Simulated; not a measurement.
The hassium ion Hs7+, configuration [Hg] 5f14 6p5 6d2 (not the ground configuration). Calculated with a radial shooting solver on a logarithmic mesh with Libxc functionals: scalar-relativistic Kohn-Sham, PBEsol, spin-polarised, spherical densities, finite nucleus; open shells are filled with parallel spins first (spin-orbit coupling, left out, can overturn this in heavy ions); Fermi nuclear charge, rms radius 5.97 fm (estimated from 0.836 A^(1/3) + 0.57 fm).

Local quantities along the radius. ELF = 1/(1 + alpha^2) is the electron localisation function; alpha = (tau - tau_W)/tau_unif compares the Pauli kinetic energy density with that of the uniform gas (summed over spins). tau is taken from the large components.

```
   r/bohr * ELF (the largest magnitude, 1, reaches the edge; | marks zero)
0.0007359 |                                                      *
0.0008499 |                                                      *
0.0009894 |                                                      *
 0.001152 |                                                      *
 0.001341 |                                                      *
 0.001561 |                                                      *
 0.001817 |                                                      *
 0.002116 |                                                      *
 0.002443 |                                                      *
 0.002844 |                                                      *
 0.003311 |                                                      *
 0.003855 |                                                      *
 0.004488 |                                                     *
 0.005224 |                                                    *
 0.006082 |                                                   *
 0.007024 |                                                *
 0.008177 |                                          *
 0.009519 |                                  *
  0.01108 |                         *
   0.0129 |                   *
  0.01502 |                 *
  0.01748 |                    *
  0.02019 |                          *
  0.02351 |                                  *
  0.02737 |                                       *
  0.03186 |                                        *
  0.03709 |                                      *
  0.04318 |                                *
  0.05027 |                       *
  0.05805 |                  *
  0.06758 |                     *
  0.07868 |                              *
  0.09159 |                                    *
   0.1066 |                                     *
   0.1241 |                              *
   0.1445 |                    *
   0.1669 |                  *
   0.1943 |                           *
   0.2262 |                                    *
   0.2633 |                                     *
   0.3065 |                              *
   0.3569 |                  *
   0.4154 |                *
   0.4798 |                           *
   0.5585 |                                  *
   0.6502 |                                 *
    0.757 |                             *
   0.8812 |                         *
    1.026 |                         *
    1.194 |                           *
    1.379 |                           *
    1.606 |                       *
    1.869 |               *
    2.176 |       *
    2.533 |  *
    2.949 |*
    3.434 *
    3.965 *
    4.616 *
```

On this mesh the ELF has minima near r = 0.015, 0.058, 0.17, 0.42 bohr, which separate the shells, and maxima near 0.032 (0.75), 0.11 (0.68), 0.26 (0.70), 0.56 (0.64), 1.4 (0.51).

Self-consistent cycle (total energy in hartree, residual of the potential): 1: -42413.17090, 5e+01; 2: -42486.60533, 3e+01; 3: -42504.13633, 2e+00; 4: -42502.69129, 2e+00; 5: -42503.36608, 4e-01; 6: -42503.38753, 7e-02; 7: -42503.38948, 6e-03; 8: -42503.38953, 3e-03; 9: -42503.38954, 1e-04; 10: -42503.38954, 5e-05; 11: -42503.38954, 6e-06; 12: -42503.38954, 3e-06; 13: -42503.38954, 5e-08; 14: -42503.38954, 2e-08.

Run time: the run behind this took 0.48 s (wall time) on one thread of Arm Neoverse N1. The host was shared, so the time is rough.
